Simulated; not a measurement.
Question: Md24+, 77 electrons, occupied as [Xe] 4f14 5d9. Calculated with a radial shooting solver on a logarithmic mesh with Libxc functionals: Dirac Kohn-Sham, exchange-only PBE, spin-unpolarised, spherical densities, finite nucleus; open shells fill j = l - 1/2 first; Fermi nuclear charge, rms radius 5.89 fm (estimated from 0.836 A^(1/3) + 0.57 fm).

Spin-orbit splittings of the eigenvalues, e(l+1/2) - e(l-1/2), with zeta = 2 splitting/(2l+1) and mean radii in bohr:

shell  occ.  splitting (eV)  zeta (eV)  <r> j=l-1/2  <r> j=l+1/2
2p        6            6158       4105      0.03877      0.05031
3p        6            1454      969.5       0.1188       0.1394
3d       10           277.2      110.9       0.1195       0.1254
4p        6           399.5      266.3       0.2704       0.3091
4d       10           70.85      28.34       0.3020       0.3129
4f       14               ?          ?       0.2939       0.2990
5p        6           114.3      76.19       0.5541       0.6212
5d        9           19.02      7.608       0.6529       0.6713

Estimate the 4f splitting.

Answer: 20.00 eV (zeta = 5.716 eV).

Time and hardware: the calculation behind this needed 0.2 s of wall time on one thread (processor not recorded).
